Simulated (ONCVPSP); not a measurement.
**copper (Cu) ONCV: all-electron and pseudo phase curves**

```json
{
 "Element": "copper",
 "Generator": "ONCVPSP 4.0.1",
 "Type": "optimised norm-conserving Vanderbilt (ONCV)",
 "Functional": "PBE",
 "Relativity": "scalar-relativistic",
 "Frozen core": "[Ar]",
 "Valence charge": "11",
 "Reference configuration": "3d9 4s2",
 "Partial waves": "4s: rc 1.85 bohr, ncon 4, nbas 8, qcut 3.1 1/bohr, 3 projectors, debl 1.8 Ha; p scattering state at 0.31 Ha: rc 1.95 bohr, ncon 4, nbas 7, qcut 3.8 1/bohr, 3 projectors, debl 1.8 Ha; 3d: rc 1.05 bohr, ncon 3, nbas 7, qcut 16.2 1/bohr, 2 projectors, debl 0.9 Ha",
 "Local potential": "polynomial inside 0.70 bohr (lpopt 5, dvloc0 0 Ha)",
 "Core correction": "polynomial model core, fcfact 0.2"
}
```

The phase is arctan(r·R′/R) of the radial function R(r), unwrapped; energies in Ha, scanned from -2 to 5 Ha. A pole is an energy at which the radial function vanishes at the test radius. The pseudo phase is shifted by a multiple of π to meet the all-electron one at the reference energy, and phase errors are pseudo minus all-electron; the curves can meet again beyond the range given. Levels narrower than the energy grid can be missing from the lists of poles. n/a: not evaluated, since a narrow level or a reset projector energy made the automatic matching unsafe.

| channel | radius (bohr) | reference energy (Ha) | poles, all-electron | poles, pseudo | unbroken range about the reference energy with phases within 0.05 rad | phase error 1 Ha above the reference energy (rad) |
| --- | --- | --- | --- | --- | --- | --- |
| s | 1.88 | -0.21 | 2.36 | 2.36 | n/a | n/a |
| p | 1.98 | 0.31 | 2.62 | 2.62 | the whole range | -0.001 |
| d | 1.06 | -0.35 | 1.39 | 1.39 | the whole range | -0.000 |

Note: ghosts flagged at negative energy: s at -24.1 eV, p at -60.6 eV; GHOST(+) flagged for p at 38.6 eV, s at 232.8 eV. A true bound ghost makes a file unfit for plane-wave use.

Phases in the s channel:

```tsv
E (Ha)	all-electron	pseudo
-1.98	1.122	4.258
-1.80	1.080	4.217
-1.62	1.028	4.165
-1.44	0.962	4.098
-1.26	0.875	4.010
-1.08	0.759	3.890
-0.90	0.598	1.000
-0.72	0.376	0.380
-0.54	0.086	0.087
-0.36	-0.244	-0.244
-0.18	-0.553	-0.553
0.00	-0.797	-0.797
0.18	-0.977	-0.977
0.36	-1.107	-1.107
0.54	-1.203	-1.203
0.72	-1.277	-1.277
0.90	-1.334	-1.334
1.08	-1.381	-1.381
1.26	-1.419	-1.419
1.44	-1.452	-1.452
1.62	-1.480	-1.480
1.80	-1.505	-1.505
1.98	-1.528	-1.528
2.16	-1.549	-1.549
2.34	-1.568	-1.568
2.52	-1.587	-1.587
2.70	-1.605	-1.605
2.88	-1.623	-1.623
3.06	-1.641	-1.641
3.24	-1.659	-1.659
3.42	-1.678	-1.678
3.60	-1.699	-1.699
3.78	-1.722	-1.722
3.96	-1.747	-1.747
4.14	-1.776	-1.776
4.32	-1.810	-1.810
4.50	-1.851	-1.852
4.68	-1.904	-1.904
4.86	-1.972	-1.973
```

Time and hardware: the ONCVPSP run behind this needed 3.7 s (wall time) on one thread (processor not recorded).
